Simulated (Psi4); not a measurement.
C5H5Tl, charge +1, doublet, at the geometry of the source list (a state made from the parent by changing its charge; the spin is typed, not shown lowest) (core potentials on Tl). Base run: HF/def2-SVP (Psi4).

Geometry (Å):
```xyz
11

Tl     1.5374     0.1547    -1.5826
C      0.3820    -1.0452     0.4754
C     -0.6326    -0.9045    -0.4957
C     -0.9145     0.4721    -0.6362
C     -0.0747     1.1817     0.2490
C      0.7263     0.2436     0.9366
H      0.7105    -1.9741     0.9083
H     -1.2055    -1.7082    -0.9263
H     -1.7378     0.8899    -1.1894
H     -0.1521     2.2296     0.4819
H      1.3611     0.4603     1.7790
```
Charge +1, spin multiplicity 2.
Orbitals are unrestricted.
All else is at Psi4's defaults (density fitting).
Base energy -363.29112 Eh.

Variants of this job, named by their change:

```tsv
change	ΔE vs base (mEh)	SCF cycles	basis functions	outcome
base	0.000	13	121	converged
scf_type = out_of_core	-0.122	13	121	converged
scf_type = cd	1.113	13	121	converged
df_basis_scf = cc-pvtz-jkfit	-	-	121	input refused
scf_type = mem_df	0.000	13	121	converged
df_basis_scf = def2-universal-jkfit	0.000	13	121	converged
level_shift = 1.0	0.000	13	121	converged
e_convergence = 1e-10	0.000	20	121	converged
cholesky_tolerance = 1e-6 (with scf_type cd)	-0.104	13	121	converged
guess = modhuckel	-72.154	20	121	another SCF solution
d_convergence = 1e-4	0.000	12	121	converged
puream = true	0.000	13	121	converged
scf_type = dfdirj+cosx	-0.146	14	121	converged
```

A guess, shift, damping, solver or small numerical setting can't move a converged solution much, so rows marked as another SCF solution ended in a different state.

Open shells are given as the SCF converged; they aren't shown to be the lowest states, and a large step between rows can be another state.

- df_basis_scf = cc-pvtz-jkfit: ended with `psi4.driver.qcdb.exceptions.BasisSetNotFound: BasisSet::construct: Unable to find a basis set for atom 1 for key JKFIT among:`
